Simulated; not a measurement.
Md III, configuration [Rn] 5f13 (the NIST ground configuration). Method: scalar-relativistic Kohn-Sham, LDA (Slater exchange, VWN5 correlation), spin-unpolarised, spherical densities, finite nucleus; Fermi nuclear charge, rms radius 5.89 fm (estimated from 0.836 A^(1/3) + 0.57 fm); computed with a radial shooting solver on a logarithmic mesh with Libxc functionals.

Normalised radial functions P(r) = r R(r), r in bohr:

| r | 4f | 6p |
|---|---|---|
| 0.002474 | 0.0000 | 0.0129 |
| 0.003326 | 0.0000 | 0.0201 |
| 0.004471 | 0.0000 | 0.0310 |
| 0.005964 | 0.0001 | 0.0466 |
| 0.008018 | 0.0003 | 0.0691 |
| 0.01078 | 0.0009 | 0.0986 |
| 0.01438 | 0.0024 | 0.1320 |
| 0.01933 | 0.0067 | 0.1637 |
| 0.02599 | 0.0181 | 0.1767 |
| 0.03466 | 0.0455 | 0.1481 |
| 0.0466 | 0.1109 | 0.0550 |
| 0.06216 | 0.2450 | -0.0893 |
| 0.08357 | 0.5027 | -0.2212 |
| 0.1124 | 0.9117 | -0.2085 |
| 0.1499 | 1.4061 | 0.0084 |
| 0.2015 | 1.8274 | 0.2849 |
| 0.2709 | 1.9013 | 0.2755 |
| 0.3613 | 1.5363 | -0.1118 |
| 0.4857 | 0.9044 | -0.4741 |
| 0.6531 | 0.3618 | -0.2741 |
| 0.871 | 0.0943 | 0.3585 |
| 1.171 | 0.0134 | 0.8660 |
| 1.562 | 0.0010 | 0.8967 |
| 2.1 | 0.0000 | 0.5943 |
| 2.823 | 0.0000 | 0.2606 |
| 3.766 | 0.0000 | 0.0738 |
| 5.063 | 0.0000 | 0.0111 |

4f: eigenvalue -608.05 eV, 0 radial nodes, <r> = 0.300 bohr, 90 % of the charge inside 0.459 bohr. 6p: eigenvalue -40.570 eV, 4 radial nodes at r = 0.0524, 0.149, 0.337, 0.747 bohr, <r> = 1.57 bohr, 90 % of the charge inside 2.29 bohr.

The run behind this took 0.24 s of wall time on one thread (processor not recorded).
